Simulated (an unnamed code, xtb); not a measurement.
One start relaxed at several levels (xtb for GFN2-xTB, else the unnamed code in def2-TZVP; the unnamed code runs restricted): hexafluoroethane (intended: SMILES FC(F)(F)C(F)(F)F), torsions set: F1-C2-C5-F6 = 0 deg.

```xyz
8

F     -0.1008     0.3094    -1.7292
C      0.0614     0.6328    -0.4519
F     -0.8642     1.5256    -0.1240
F      1.2564     1.1940    -0.3096
C     -0.0598    -0.6325     0.4520
F     -0.2944    -1.7106    -0.2879
F      1.0606    -0.8282     1.1351
F     -1.0592    -0.4903     1.3157
```
Charge 0, spin multiplicity 1.

The start has about D3h symmetry, which a relaxation tends to keep; saddle points are then followed down their imaginary modes, and whether a run stops on one can hang on numerical noise. Bonds are judged by distance (1.2 times the sum of covalent radii, 1.32 for bridging hydrogen, 1.5 where pieces are held stiffly; atoms across a flat four-ring of two O, N, S or halogen bridges, and doubly bridged s-block atoms, are not joined).

```tsv
level	first stationary point	lowering from it (kcal/mol)	final structure	point group	C–C bonds (Å)	C–F bonds (Å)	lowest mode (cm⁻¹)	rough cost (core-s, shared machine)
GFN2-xTB	first-order saddle, 33i cm⁻¹	1.0	same bonds	D3d	1.559	1.328	37	-
PBE0-D3(BJ)	first-order saddle, 64i cm⁻¹	3.5	same bonds	D3d	1.549	1.325	66	2000
```
